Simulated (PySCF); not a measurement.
Stepwise substitution at one centre (B CH3-SiH3). Gas-phase values, no solvent. Strings in code marks are SMILES.

The LUMO from two functionals at the same geometries (PBE0-D3(BJ)/def2-TZVP), both in PySCF: PBE-D3(BJ)/def2-TZVP and TPSSh-D3(BJ)/def2-TZVP. 

```tsv
species	TPSSh-D3(BJ)/def2-TZVP (eV)
0 of 3 CH3 replaced by SiH3 (`CB(C)C`)	-0.59
1 of 3 CH3 replaced by SiH3 (`CB([SiH3])C`)	-1.74
2 of 3 CH3 replaced by SiH3 (`CB([SiH3])[SiH3]`)	-2.68
3 of 3 CH3 replaced by SiH3 (`[SiH3]B([SiH3])[SiH3]`)	-3.54
```

What does PBE-D3(BJ)/def2-TZVP give for each?


- 0 of 3 CH3 replaced by SiH3 (`CB(C)C`): -1.16
- 1 of 3 CH3 replaced by SiH3 (`CB([SiH3])C`): -2.28
- 2 of 3 CH3 replaced by SiH3 (`CB([SiH3])[SiH3]`): -3.21
- 3 of 3 CH3 replaced by SiH3 (`[SiH3]B([SiH3])[SiH3]`): -4.04
Over these rows, drawn at random from the members with no instability flagged (it was tested for open shells, ions and some series alone), PBE minus TPSSh-D3(BJ): mean -0.54 eV, from -0.57 eV to -0.50 eV.
